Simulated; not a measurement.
Values are calculated unless marked as measured or tabulated.
All-electron atom: Pu3+ in [Rn] 5f5. Code: a radial shooting solver on a logarithmic mesh with Libxc functionals. Model: scalar-relativistic Kohn-Sham, PBEsol, spin-polarised, spherical densities, point nucleus; open shells are filled with parallel spins first (spin-orbit coupling, left out, can overturn this in heavy ions).

Unscreened Slater integrals over Kohn-Sham orbitals (eV). They are taken over the spin-up orbitals.

F0(5f,5f): 19.339
F2(5f,5f): 9.5914
F4(5f,5f): 6.2370
F6(5f,5f): 4.5673
F0(5f,6p): 15.985
F2(5f,6p): 7.3058
G2(5f,6p): 5.0383
G4(5f,6p): 3.7004
F0(5f,6s): 18.189
G3(5f,6s): 5.9596
F0(5f,5d): 22.813
F2(5f,5d): 10.686
F4(5f,5d): 6.8379
G1(5f,5d): 12.568
G3(5f,5d): 7.7511
G5(5f,5d): 5.5254
F0(6p,6p): 14.386
F2(6p,6p): 7.8999
F0(6p,6s): 15.659
G1(6p,6s): 9.7662
F0(6p,5d): 17.511
F2(6p,5d): 5.8757
G1(6p,5d): 1.7305
G3(6p,5d): 1.6566
F0(6s,6s): 17.538
F0(6s,5d): 20.615
G2(6s,5d): 3.6004
F0(5d,5d): 29.013
F2(5d,5d): 15.374
F4(5d,5d): 10.478

Derived for the open shells (J is the average intra-shell exchange parameter used in DFT+U). 5f: F4/F2 = 0.650, F6/F2 = 0.476, J = (286 F2 + 195 F4 + 250 F6)/6435 = 0.7927 eV.

The calculation behind this needed 0.28 s of wall time on one thread (processor not recorded).
